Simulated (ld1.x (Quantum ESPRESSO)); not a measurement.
# Np, TM: configuration errors across variants

```json
{
  "Element": "Np (Z = 93)",
  "Generator": "ld1.x (Quantum ESPRESSO) 7.5",
  "Type": "norm-conserving Troullier–Martins (Kleinman–Bylander form)",
  "Functional": "PBE",
  "Relativity": "fully relativistic",
  "Frozen core": "[Xe] 4f14 5d10 6s2",
  "Valence charge": "13",
  "Reference configuration": "5f4 6p6 6d1 7s2 7p0",
  "Partial waves": "7s (bound): rc 2.55 bohr; 6d (bound): rc 2.80 bohr; 5f (bound): rc 1.55 bohr; 6p (bound): rc 1.80 bohr",
  "Local potential": "the p channel",
  "Core correction": "a·sin(br)/r model core inside 1.50 bohr"
}
```

Open shells are filled in proportion to 2j + 1 (rel_dist='average').

All-electron excitation energies from the reference (eV): (1) 5f4 6p6 6d1 7s1 7p0 6.826; (2) 5f4 6p6 6d1 7s0 7p0 19.082; (3) 5f4 6p6 6d0 7s0 7p0 37.400; (4) 5f4 6p6 6d1.5 7s1.5 7p0 1.034; (5) 5f3 6p6 6d2 7s1 7p0 10.319; (6) 5f5 6p6 6d0 7s1 7p0 5.477; (7) 5f3 6p6 6d1 7s2 7p0 9.377.

A true bound ghost makes a file unfit for plane-wave use even where its test errors are small: the radial tests pick states by their node count and pass the ghost by.

The file “base” misses its own reference levels by 6.9 eV. The file “wave 5f (bound): rc 1.55 bohr becomes 5f (bound): rc 1.00 bohr” misses its own reference levels by 6.9 eV. The file “wave 5f (bound): rc 1.55 bohr becomes 5f (bound): rc 1.20 bohr” misses its own reference levels by 6.9 eV. The file “wave 5f (bound): rc 1.55 bohr becomes 5f (bound): rc 1.30 bohr” misses its own reference levels by 6.9 eV. The file “wave 5f (bound): rc 1.55 bohr becomes 5f (bound): rc 1.42 bohr” misses its own reference levels by 6.9 eV. The file “wave 5f (bound): rc 1.55 bohr becomes 5f (bound): rc 1.58 bohr” misses its own reference levels by 6.9 eV. The file “wave 5f (bound): rc 1.55 bohr becomes 5f (bound): rc 1.84 bohr” misses its own reference levels by 6.9 eV. The file “wave 5f (bound): rc 1.55 bohr becomes 5f (bound): rc 2.04 bohr” misses its own reference levels by 6.9 eV. The file “wave 5f (bound): rc 1.55 bohr becomes 5f (bound): rc 2.20 bohr” misses its own reference levels by 6.9 eV. The file “wave 5f (bound): rc 1.55 bohr becomes 5f (bound): rc 2.32 bohr” misses its own reference levels by 6.9 eV.

Errors AE − PS in meV (a dash: test not solved or not reliable):

| change | (1) | (2) | (3) | (4) | (5) | (6) | (7) | bound ghosts |
| --- | --- | --- | --- | --- | --- | --- | --- | --- |
| base | +10 | -9.2 | -25 | -1.0 | +351 | -70 | +894 | not determined |
| wave 5f (bound): rc 1.55 bohr becomes 5f (bound): rc 1.00 bohr | – | -9.0 | -24 | -1.0 | +345 | -85 | +898 | not determined |
| wave 5f (bound): rc 1.55 bohr becomes 5f (bound): rc 1.20 bohr | +10 | -9.1 | -25 | -1.0 | +344 | -79 | +895 | s |
| wave 5f (bound): rc 1.55 bohr becomes 5f (bound): rc 1.30 bohr | +10 | -9.2 | -25 | -1.0 | +344 | -78 | +894 | not determined |
| wave 5f (bound): rc 1.55 bohr becomes 5f (bound): rc 1.42 bohr | +10 | -9.2 | -25 | -1.0 | +346 | -75 | +894 | not determined |
| wave 5f (bound): rc 1.55 bohr becomes 5f (bound): rc 1.58 bohr | +10 | -9.3 | -25 | -1.0 | +353 | -69 | +895 | not determined |
| wave 5f (bound): rc 1.55 bohr becomes 5f (bound): rc 1.84 bohr | +10 | -9.4 | -24 | -0.9 | +372 | -51 | +898 | not determined |
| wave 5f (bound): rc 1.55 bohr becomes 5f (bound): rc 2.04 bohr | +10 | -9.6 | -23 | -0.9 | +394 | -29 | +902 | not determined |
| wave 5f (bound): rc 1.55 bohr becomes 5f (bound): rc 2.20 bohr | +10 | -9.7 | -23 | -0.8 | +417 | -5.6 | +907 | not determined |
| wave 5f (bound): rc 1.55 bohr becomes 5f (bound): rc 2.32 bohr | +10 | -9.8 | -22 | -0.8 | +435 | +14 | +911 | not determined |

Give the same row for: wave 5f (bound): rc 1.55 bohr becomes 5f (bound): rc 1.72 bohr.

+10, -9.3, -24, -0.9, +361, -61, +896; bound ghosts: not determined.

Cost: 11 timed runs behind this needed 2.5 to 3.6 s of wall time each (median 2.5 s), on one thread (processor not recorded).
